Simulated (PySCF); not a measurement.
C6H5F, SMILES C#CC(=C)/C=C\F. Heavy atoms are numbered as in [CH:1]#[C:2][C:3](=[CH2:4])/[CH:5]=[CH:6]\[F:7]. Hydrogens are named by the atom that carries them.

Coordinates come from a PBE0-D3(BJ)/def2-SVP optimisation. The structure was generated by enumeration; whether it is a known compound was not checked. One conformer was computed; it need not be the lowest.

Level of theory: PySCF with PBE/def2-TZVP.

ESP charges are fitted to the potential on shells at 1.4 to 2.0 van der Waals radii. Atomic charges (e), one atom of each kind:

```tsv
atom	Mulliken	Löwdin	meta-Löwdin	IAO	ESP fit
C1 (CH)	-0.14	-0.08	-0.20	-0.23	-0.48
C2	0.07	-0.06	-0.03	-0.02	0.07
C3	0.01	-0.20	0.02	0.00	0.39
C4 (CH2)	-0.30	-0.13	-0.25	-0.30	-0.63
C5 (CH)	-0.19	-0.16	-0.18	-0.21	-0.39
C6 (CH)	0.05	-0.29	0.15	0.14	0.05
F7	-0.13	0.23	-0.22	-0.23	-0.09
H on C1	0.16	0.13	0.17	0.20	0.32
H on C4	0.13	0.13	0.14	0.17	0.23
H on C5	0.11	0.16	0.14	0.17	0.18
H on C6	0.11	0.13	0.12	0.15	0.13
```

Computed Mayer and Wiberg (Löwdin basis) orders of the bonds:
```csv
bond,Mayer,Wiberg
C1–C2,2.62,2.88
C2–C3,1.20,1.25
C3–C4,1.70,1.87
C3–C5,1.10,1.22
C5–C6,1.77,2.00
C6–F7,1.14,1.82
```
